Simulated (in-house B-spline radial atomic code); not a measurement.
Binding energies in Rf XC (Rf89+)

NIST's tabulated ground configuration is [Ne] 3s2 3p3; each binding energy is the energy of the ion with one electron taken from that subshell, relaxed, less that of the parent. Method: Dirac-Hartree-Fock, average of configuration, Fermi nucleus of rms radius 5.95324 fm. Calculated with an all-electron radial atomic-structure program (B-spline basis). Energies include first-order Breit, QED and recoil terms.

```
subshell  X-ray name  binding energy (eV)   -ε (eV)  relaxation (eV)
      1s           K               166142  167315.9             42.0
      2s          L1              39885.2   40062.1              7.8
      3s          M1              15883.9   15928.4              0.8
      3p        M2,3              14246.9   14276.1              0.8
```

Relaxation = -ε minus the binding energy without Breit, QED and recoil terms.

Q: What does it cost to remove both a 2s and a 3p electron?

A: 54402 eV, which is 270.2 eV more than the two single binding energies together.

Q: What does it cost to remove both a 1s and a 3p electron?

A: 180720 eV, which is 329.1 eV more than the two single binding energies together.

Q: What does it cost to remove two 1s electrons?

A: 335050 eV, which is 2762 eV more than the two single binding energies together.

Timing: 12 timed runs behind this took 0.21 to 0.49 s of wall time each (median 0.24 s), on one thread (processor not recorded).
